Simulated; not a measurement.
Ionisation ladder of indium, from In22+ to In43+. Each ion is in the ground configuration listed by NIST, and IE = E(next ion) - E(this ion). Calculated with a radial shooting solver on a logarithmic mesh with Libxc functionals: Dirac Kohn-Sham, PBE, spin-unpolarised, spherical densities, finite nucleus; open shells fill j = l - 1/2 first; Fermi nuclear charge, rms radius 4.6156 fm.

species	configuration	E (hartree)	IE, Delta-SCF (eV)	IE, NIST (eV)	kind	error (eV)
In22+	[Ar] 3d9	-5654.07079	1113.8	1109	theory	+4.8
In23+	[Ar] 3d8	-5613.13838	1185.1	1181	theory	+4.1
In24+	[Ar] 3d7	-5569.58595	1258.0	1255	theory	+3.0
In25+	[Ar] 3d6	-5523.35649	1332.3	1328	theory	+4.3
In26+	[Ar] 3d5	-5474.39385	1408.2	1413	theory	-4.8
In27+	[Ar] 3d4	-5422.64282	1496.0	1496	theory	0.0
In28+	[Ar] 3d3	-5367.66683	1575.4	1575	theory	+0.4
In29+	[Ar] 3d2	-5309.77061	1656.3	1659	theory	-2.7
In30+	[Ar] 3d1	-5248.90136	1738.6	1738	theory	+0.6
In31+	[Ar]	-5185.00772	1966.5	1961	semi-emp.	+5.5
In32+	[Ne] 3s2 3p5	-5112.73998	2040.5	2029	semi-emp.	+12.0
In33+	[Ne] 3s2 3p4	-5037.75272	2115.1	2111	semi-emp.	+4.1
In34+	[Ne] 3s2 3p3	-4960.02436	2190.2	2207	semi-emp.	-16.8
In35+	[Ne] 3s2 3p2	-4879.53682	2320.2	2317	semi-emp.	+3.2
In36+	[Ne] 3s2 3p1	-4794.27241	2397.9	2373	semi-emp.	+24.9
In37+	[Ne] 3s2	-4706.15290	2559.6	2555	semi-emp.	+4.6
In38+	[Ne] 3s1	-4612.08858	2632.7	2628.8	semi-emp.	+3.9
In39+	[Ne]	-4515.33833	6129.0	6126	semi-emp.	+3.0
In40+	[He] 2s2 2p5	-4290.10050	6339.2	6331	semi-emp.	+8.2
In41+	[He] 2s2 2p4	-4057.13913	6551.4	6554	semi-emp.	-2.6
In42+	[He] 2s2 2p3	-3816.38048	6765.3	6770	semi-emp.	-4.7
In43+	[He] 2s2 2p2	-3567.76176	7224.4	7196	semi-emp.	+28.4

Reference values: NIST Atomic Spectra Database (exp. = measured, semi-emp. = semi-empirical, theory = theoretical value adopted there). Errors are taken from the NIST values before rounding. The ionisation energy per charge of the ion left behind rises most, in proportion, at In39+ ([Ne]), from 67.505 to 153.23 eV. Against the entries that are not theoretical the mean signed error is +0.2 % and the largest +1.0 %. Spin polarisation and multiplet splitting are left out, so open shells lie too high by an amount that depends on their filling.

Beside tabulated values, note that spin-unpolarised runs miss the spin-polarisation part of the exchange energy of open shells.

Time and hardware: 23 timed runs behind this took 0.03 to 0.07 s of wall time each (median 0.05 s), on one thread (processor not recorded).
